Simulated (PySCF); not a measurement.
**Computed structure and properties of [Sm(CO)2]3+**

System: [Sm(CO)2]3+ (singlet in the valence; each metal's 4f electrons, 5 of them, lie in its core potential, out of spins and levels); start: displaced along the imaginary mode (C2v). Method: PySCF 2.14.0, RKS PBE, Sm lcecp-1-SVP with ECP51, C def2-SVP, O def2-SVP; non-relativistic Hamiltonian with scalar-relativistic core potentials where named; density fitting; no spin-orbit coupling.

Input of the relaxation:

```python
mol = gto.M(atom='''
Sm    -0.00333     0.08432    -0.00000
C      0.00793    -0.20079     2.69924
O      0.00986    -0.24981     3.82646
C      0.00793    -0.20079    -2.69924
O      0.00986    -0.24981    -3.82646''',
    basis={'Sm': 'lcecp-1-SVP', 'C': 'def2-SVP', 'O': 'def2-SVP'},
    ecp={'Sm': 'lcecp-1-SVP'},
    charge=3, spin=0)
mf = dft.RKS(mol, xc='PBE')
mf.grids.atom_grid = (50, 194)  # f atoms: unpruned, at least (60, 302)
mf = mf.density_fit()  # fitting sets: Sm AutoAux, C def2-universal-JKFIT, O def2-universal-JKFIT
mf.conv_tol = 1e-08; mf.max_cycle = 55
mf.kernel(dm0)  # dm0: converged density of the start geometry
# quasi-Newton relaxation in Cartesian coordinates to a largest gradient under 0.00045 Eh/bohr, steps kept in the point group
```

Run from Python with OMP_NUM_THREADS=2; the lines above give its settings. Where DIIS fails, smearing, a level shift and second-order steps follow.
It took 35 s on 2 threads of Arm Neoverse V2, on a shared host, from the converged density of the start.

Course of the relaxation:

| step | energy above end (eV) | largest force component within the symmetry (eV/Å) |
| --- | --- | --- |
| 0 | 0.1928 | 0.145 |
| 1 | 0.1860 | 0.177 |
| 2 | 0.1386 | 0.848 |
| 3 | 0.1309 | 2.425 |
| 4 | 0.0672 | 0.355 |
| 5 | 0.0536 | 0.211 |
| 6 | 0.0418 | 0.184 |
| 7 | 0.0269 | 0.350 |
| 8 | 0.0239 | 0.511 |
| 9 | 0.0203 | 0.362 |
| 10 | 0.0151 | 0.379 |
| 11 | 0.0059 | 0.277 |
| 12 | 0.0009 | 0.028 |
| 13 | 0.0004 | 0.133 |
| 14 | 0.0000 | 0.004 |

Relaxed geometry (C2v):

```xyz
5

Sm   -0.0484    1.2259    0.0000
C     0.0083   -0.2107    2.2256
O     0.0320   -0.8107    3.1792
C     0.0083   -0.2107   -2.2256
O     0.0320   -0.8107   -3.1792
```

```json
{"contact": "Sm1–C2 (CO)", "Å": "2.650"}
{"contact": "Sm1–C4 (CO)", "Å": "2.650"}
```

On the finer grid (75, 302):

```yaml
HOMO: -25.71 eV
LUMO: -20.76 eV
Dipole_about_the_centre_of_mass: 1.51 D
Set_of_Mulliken_populations_of_Sm1_outside_the_core_potential: s 2.14, p 6.07, d 0.44, f 0.02
D3_BJ_dispersion_energy_not_in_the_energies: -0.083 eV
```

```
atom  Mulliken (e)  Löwdin (e)  spin (e)
 Sm1          2.33        1.99      0.00
  C2          0.03        0.13      0.00
  O3          0.30        0.38      0.00
  C4          0.03        0.13      0.00
  O5          0.30        0.38      0.00
```

The 4f levels lie in the core potential and are missing. Their spin isn't counted.

On the grid (50, 194), as all that follows. Harmonic modes: a minimum within the noise of the softest modes; lowest 31 cm⁻¹ (negative: unstable), highest 2274 cm⁻¹, zero-point energy 0.375 eV.

Taking off one CO (charge 0, singlet; the rest: singlet) in vacuum, both parts rigid, costs 2.53 eV; the small basis without counterpoise inflates it. Parting with an electron moved from the ligand to the metal can be far cheaper, even downhill.

Rigid scan of CO along the line from its metal, all other atoms held (where the atom bridges, its other bond changes as well):

distance to C2 (Å), energy (eV) and a bar:
```
     2.35      0.336 ##############################
     2.45      0.131 ############
     2.55      0.028 ###
     2.65      0.000 
     2.75      0.023 ##
     2.85      0.082 #######
     3.05      0.259 #######################
```

One start shape was tried, so this needn't be the lowest isomer.

An lcecp potential fixes the number of 4f electrons, so in runs with it no electron can move into or out of that shell.
